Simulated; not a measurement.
Reaction (ligand exchange at a Ga–C bond): `O[SiH2][CH2][GaH2]` + NH₃ → `[NH2][GaH2]` + `C[SiH2]O`

Gas-phase electronic energies from the program, PBE0-D4/def2-TZVP geometries. CCSD(T)/CBS is the MP2 limit (def2-TZVPP, def2-QZVPP) plus CCSD(T) − MP2 in def2-TZVPP, frozen cores. This one scheme is used for every species. Functionals use def2-TZVPP. For Ga outer-core shells are correlated without core-valence functions, which leaves a few kJ/mol of doubt a bond. Scalar relativity is left out up to krypton. One conformer a species, not always the lowest. Close contacts that the SMILES don't draw, and that count in the energies: Ga···O 2.24 Å in `O[SiH2][CH2][GaH2]`.

Problem. Is it downhill or uphill in electronic energy at CCSD(T)/CBS, and by how much? (An estimate is asked.)

Solution. Computed: Downhill: ΔE = -0.27 eV.

Problem. What do these levels give: BLYP-D4, PBE0-D4, r2SCAN0-D4, PBE, BLYP, r2SCAN0, LC-ωPBE, CCSD/def2-SVP, MP2/def2-TZVPP, CCSD/def2-TZVPP, HF/def2-QZVPP, CCSD/CBS(def2)? (Best estimate.)

Solution. The program gave: BLYP-D4 -0.37, PBE0-D4 -0.24, r2SCAN0-D4 -0.26, PBE -0.34, BLYP -0.49, r2SCAN0 -0.27, LC-ωPBE -0.32, CCSD/def2-SVP -0.27, MP2/def2-TZVPP -0.24, CCSD/def2-TZVPP -0.28, HF/def2-QZVPP -0.48, CCSD/CBS(def2) -0.30 eV.

Problem. What do rigid-rotor, harmonic-oscillator terms from PBE0-D4/def2-TZVP frequencies (298.15 K, 1 bar) make of the CCSD(T)/CBS value? (An estimate is asked.)

Solution. Computed: ΔZPE = 0.00 eV, ΔH = -0.28 eV, ΔS = 19 J/(mol·K), ΔG = -0.34 eV.

Largest T1 diagnostic among the species: 0.014.

From PBE to PBE0 (25 % exact exchange), in def2-TZVPP and without D4, ΔE moves by +0.04 eV. Leaving LDA and LC-ωPBE aside and taking each functional with its dispersion term where it has one, the values, not all of them listed here, spread over 0.13 eV, from B2PLYP to PBE0-D4. LDA lies +0.12 eV from PBE without D4. The D4 term adds +0.10 eV with B3LYP and +0.06 eV with PBE0; it sums over pairs of atoms, weighted by their polarisabilities, and B3LYP, whose exchange is more repulsive, gets the larger term.

B3LYP here is the variant with VWN-RPA as its local correlation; programs differ in this.

Wall times of runs on species here (4 to 11 atoms): PBE0-D4/def2-TZVPP single point (4 runs), 0.45 to 5.5 s each on 2 to 4 threads; r2SCAN0-D4/def2-TZVPP single point (4 runs), 0.7 to 9.5 s each on 2 to 4 threads; MP2/def2-QZVPP single point, 4.2 s on one NVIDIA H100 GPU, with 2 threads; PBE0-D4/def2-TZVP vibrational analysis (4 runs), 7.5 s to 2.1 min each on 2 to 4 threads, plus one NVIDIA H100 GPU for one of the runs. They ran on AMD EPYC 7R13 or AMD EPYC 9R45 (where recorded). Some hosts and some GPUs were shared, and the program was a development build.
